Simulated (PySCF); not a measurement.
Molecule: DMI[e], C$_{5}$H$_{10}$N$_{2}$O.

Atoms are numbered as in `[CH3:1][N:2]1[CH2:3][CH2:4][N:5]([CH3:6])[C:7]1=[O:8]`; H(Xn) means a hydrogen on atom n.

Geometry PBE0-D3(BJ)/def2-SVP throughout; GIAO in PySCF, gas phase, one conformer, non-relativistic; equivalent atoms averaged; functional PBE0.

For orientation, aug-cc-pVDZ gives these absolute shieldings σ: C7 39.3, C3/C4 150.8, C1/C6 165.9, N2/N5 185.3, O8 85.8, H(C3)/H(C4) 28.25, H(C1)/H(C6) 28.57 ppm.

A run gave: C7 27.0, C3/C4 141.2, C1/C6 156.7, N2/N5 171.9, O8 64.3, H(C3)/H(C4) 28.43, H(C1)/H(C6) 28.79 ppm (absolute shieldings σ).

**Question.** Which basis set was used in that run?
A. pcSseg-0
B. 6-31G*
C. STO-3G
D. 6-311+G(2d,p)

**Answer.** D. H(C1)/H(C6) tells them apart best: 6-311+G(2d,p) gives 28.79, 6-31G* gives 29.38, STO-3G gives 30.60, pcSseg-0 gives 30.02 ppm.

Cost: 5 timed runs behind this (inputs of 18 atoms) took 3.9 to 53 s of wall time each (median 13 s), on one thread (processor not recorded). For example: PBE0/STO-3G NMR shielding, 3.9 s; PBE0/aug-cc-pVDZ NMR shielding, 53 s. Each time covers all that its run computed.
